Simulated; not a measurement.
Series PdX2(CNMe)2: r2SCAN-D4/def2-TZVP single points on relaxed structures, gas phase. Core potentials for Pd, no spin–orbit coupling. Binding counts from free atoms in the multiplicity of their measured ground term, without zero-point energy. Singlets are spin-restricted. Names give formal oxidation states. The structures are stationary points that may keep the symmetry of their start. Remarks come from the PBE and PBE0 runs and from stability tests at other levels; not every state was tested. HOMO above LUMO (over both spins in singlets and doublets, within one spin in higher multiplets; at PBE or PBE0), or a gap under 0.15 eV within one spin, warns that the state may not be the lowest or that an electron is smeared out.

| species | atoms | state | geometry | HOMO (eV) | LUMO (eV) | gap (eV) | vertical IE (eV) | binding per atom (eV) | lowest of the spins relaxed | point group (within 0.1 Å) | remarks |
| --- | --- | --- | --- | --- | --- | --- | --- | --- | --- | --- | --- |
| cis-PdBr2(CNMe)2 (C4H6Br2N2Pd) | 15 | singlet | PBE0-D4/def2-SVP | -5.59 | -2.71 | 2.88 | 8.07 | 4.05 | singlet, of singlet/triplet | – | gap within one spin near zero at PBE or PBE0 (+1 doublet) |
| trans-PdH2(CNMe)2 (C4H8N2Pd) | 15 | singlet | PBE-D4/def2-SVP | -5.16 | -1.60 | 3.56 | 7.63 | 4.00 | singlet, of singlet/triplet | – | – |
| trans-PdMe2(CNMe)2 (C6H12N2Pd) | 21 | singlet | PBE-D4/def2-SVP | -4.52 | -1.46 | 3.05 | 6.75 | 4.07 | singlet, of singlet/triplet | – | – |

The gap (eV) runs from 2.88 (cis-PdBr2(CNMe)2) to 3.56 (trans-PdH2(CNMe)2). The vertical IE (eV) runs from 6.75 (trans-PdMe2(CNMe)2) to 8.07 (cis-PdBr2(CNMe)2).

Wall-clock times, where recorded: PBE-D4/def2-SVP relaxation (2 runs, 15 to 21 atoms), 6.5 to 7.5 s each; PBE0-D4/def2-TZVP single point (3 runs, 15 to 21 atoms), 6.5 to 12 s each; r2SCAN-D4/def2-TZVP single point (9 runs, 15 to 21 atoms), 6 to 40 s each; PBE0-D4/def2-SVP relaxation (15 atoms), 29 s. They ran on 4 threads of various AMD EPYC and Intel Xeon processors. Each time covers all that its run computed. The hosts were shared, and the program was a development build.
